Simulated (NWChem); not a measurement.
```tsv
	SMILES	formula	geometry optimised at
A	[O]=[Cr](=[S])([Cl])[Cl]	CrSOCl2	PBE0/def2-SVP
B	[OH][Ti]([OH])=[S]	TiH2SO2	PBE-D3(BJ)/def2-SVP
C	C[O][SnH2][F]	CH5FOSn	PBE0/def2-SVP
D	[OH2]->[Au][Cl]	AuH2OCl	PBE0/def2-SVP
```

**Question.** Rank by dipole moment, lowest first, as NWChem gives it at M06-2X/def2-SVP; def2 core potentials past Kr. Flexible species stand in one conformer each, which need not be the lowest.

**Answer.** A (1.32 D), B (2.20 D), C (2.54 D), D (7.88 D)
